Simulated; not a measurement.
Results of a calculation; reference values are marked as such.
Ionisation ladder of radon, from Rn XXIII to Rn XLIV. Each ion is in the ground configuration listed by NIST, and IE = E(next ion) - E(this ion). Code: a radial shooting solver on a logarithmic mesh with Libxc functionals. Model: Dirac Kohn-Sham, exchange-only PBE, spin-unpolarised, spherical densities, finite nucleus; open shells fill j = l - 1/2 first; Fermi nuclear charge, rms radius 5.6915 fm.

| species | configuration | IE, Delta-SCF (eV) | <r> HOMO (bohr) | IE, NIST (eV) | kind | error (eV) |
|---|---|---|---|---|---|---|
| Rn XXIII | [Kr] 4d10 4f14 5s2 5p2 | 632.08 | 0.735 | 640 | theory | -7.9 |
| Rn XXIV | [Kr] 4d10 4f14 5s2 5p1 | 663.20 | 0.729 | 680 | theory | -16.8 |
| Rn XXV | [Kr] 4d10 4f14 5s2 | 749.78 | 0.703 | 760 | theory | -10.2 |
| Rn XXVI | [Kr] 4d10 4f14 5s1 | 782.41 | 0.698 | 800 | theory | -17.6 |
| Rn XXVII | [Kr] 4d10 4f14 | 897.32 | 0.389 | 850 | theory | +47.3 |
| Rn XXVIII | [Kr] 4d10 4f13 | 952.07 | 0.384 | 920 | theory | +32.1 |
| Rn XXIX | [Kr] 4d10 4f12 | 1008.0 | 0.379 | 980 | theory | +28.0 |
| Rn XXX | [Kr] 4d10 4f11 | 1065.0 | 0.374 | 1050 | theory | +15.0 |
| Rn XXXI | [Kr] 4d10 4f10 | 1123.2 | 0.370 | 1110 | theory | +13.2 |
| Rn XXXII | [Kr] 4d10 4f9 | 1182.5 | 0.365 | 1180 | theory | +2.5 |
| Rn XXXIII | [Kr] 4d10 4f8 | 1242.8 | 0.361 | 1250 | theory | -7.2 |
| Rn XXXIV | [Kr] 4d10 4f7 | 1304.3 | 0.357 | 1310 | theory | -5.7 |
| Rn XXXV | [Kr] 4d10 4f6 | 1376.7 | 0.349 | 1390 | theory | -13.3 |
| Rn XXXVI | [Kr] 4d10 4f5 | 1440.8 | 0.345 | 1460 | theory | -19.2 |
| Rn XXXVII | [Kr] 4d10 4f4 | 1505.9 | 0.341 | 1520 | theory | -14.1 |
| Rn XXXVIII | [Kr] 4d10 4f3 | 1572.1 | 0.338 | 1590 | theory | -17.9 |
| Rn XXXIX | [Kr] 4d10 4f2 | 1639.4 | 0.334 | 1660 | theory | -20.6 |
| Rn XL | [Kr] 4d10 4f1 | 1707.7 | 0.331 | 1720 | theory | -12.3 |
| Rn XLI | [Kr] 4d10 | 2031.7 | 0.356 | 2033 | theory | -1.3 |
| Rn XLII | [Kr] 4d9 | 2095.9 | 0.353 | 2094 | theory | +1.9 |
| Rn XLIII | [Kr] 4d8 | 2160.7 | 0.351 | 2158 | theory | +2.7 |
| Rn XLIV | [Kr] 4d7 | 2226.1 | 0.349 | 2227 | theory | -0.9 |

Reference values: NIST Atomic Spectra Database (exp. = measured, semi-emp. = semi-empirical, theory = theoretical value adopted there). The ionisation energy per charge of the ion left behind rises most, in proportion, at Rn XLI ([Kr] 4d10), from 42.692 to 49.553 eV. Spin polarisation and multiplet splitting are left out, so open shells lie too high by an amount that depends on their filling.

Beside tabulated values, note that spin-unpolarised runs miss the spin-polarisation part of the exchange energy of open shells.

Cost: 23 timed runs behind this needed 0.09 to 0.12 s of wall time each (median 0.1 s), on one thread (processor not recorded).
